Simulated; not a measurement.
An input meant for GeFCl3 (GeCl3F) (charge 0, singlet; atoms displaced at random, 0.03 Å in each coordinate).

```yaml
crystal:
  periodic: [true, true, true]
  atoms:
    - {symbol: Ge, position_ang: [-0.087750, -0.054371, 0.060054]}
    - {symbol: F, position_ang: [0.035142, -0.021987, 1.795454]}
    - {symbol: Cl, position_ang: [1.965763, 0.026196, -0.575109]}
    - {symbol: Cl, position_ang: [-1.027010, 1.729676, -0.532114]}
    - {symbol: Cl, position_ang: [-1.011022, -1.793280, -0.666261]}
basis:
  gaussian: {orbitals: STO-3G, fitting: {mean_field: cc-pVTZ-jkfit}, final_grid: {core_spheres: 8, valence_spheres: 7, degree: 23}}
hamiltonian: {xc: {name: r2SCAN}, dispersion: rvv10}
scf: {lower_state_search: off}
```

```sh
$ dft run in.yaml --threads 2 --pin off --events-out ev --progress --plain --max-ram 4352MiB
```

Output, abridged:

```
Error: YAML parse error: error: line 2 column 3: crystal: missing field `lattice` (a structure is typed as `lattice` and `atoms`, a molecule's as `atoms` in Å alone, or read from a run's directory, `checkpoint`)
 --> <input>:2:3
1 | crystal:
2 |   periodic: [true, true, true]
3 |   atoms:
4 |     - {symbol: Ge, position_ang: [-0.087750, -0.054371, 0.060054]}
```

In this input the species is marked periodic without a cell. The program refused the input.

Timing: the calculation behind this (5 atoms in its input) lasted 0.05 s of wall time on 2 threads of Intel Xeon at 2.7 GHz. The host was shared, so the time is rough. The program was a development build.
